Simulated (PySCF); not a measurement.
Ionisation energy of Fm⁶⁷⁺ by level of theory

Fm⁶⁷⁺ [Ar] 3d10 4s2 4p3 [4p1/2^2 4p3/2^1, M_J = 3/2] → Fm⁶⁸⁺ [Ar] 3d10 4s2 4p2 [4p1/2^2, M_J = 0], as a difference of total energies. Computed with PySCF 2.14 in an even-tempered Gaussian basis (15 s from 13 bohr⁻², ratio 2.8; 14 p from 17 bohr⁻², ratio 2.8; 8 d from 30 bohr⁻², ratio 2.8; 4 f from 71 bohr⁻², ratio 3), with the two-component X2C-1e Hamiltonian. Correlated levels: [Ne] frozen; the 66 highest virtual spinors dropped. "Screened" scales the spin-orbit matrix elements by Boettger's factors to mimic the two-electron term; Breit and QED terms are absent.

```csv
method,ionisation energy (eV)
GHF (spin-free),4969.5
GMP2 (spin-free),4970.5
GHF (screened spin-orbit),4829.8
GMP2 (screened spin-orbit),4830.8
```

Breit and QED terms and the two-electron picture change are absent.

The spin-free rows relax to the high-spin LS determinant and lack the spin-orbit shift.

The labels give the starting determinants; with spin-orbit coupling the two ends relaxed to ⟨J²⟩ = 3.75, ⟨L²⟩ = 2.81, ⟨S²⟩ = 1.63 and ⟨J²⟩ = 0.00, ⟨L²⟩ = 1.49, ⟨S²⟩ = 1.49.

For comparison: 4840 ± 40 eV (theoretical estimate listed by NIST; NIST Atomic Spectra Database, ionization energies).
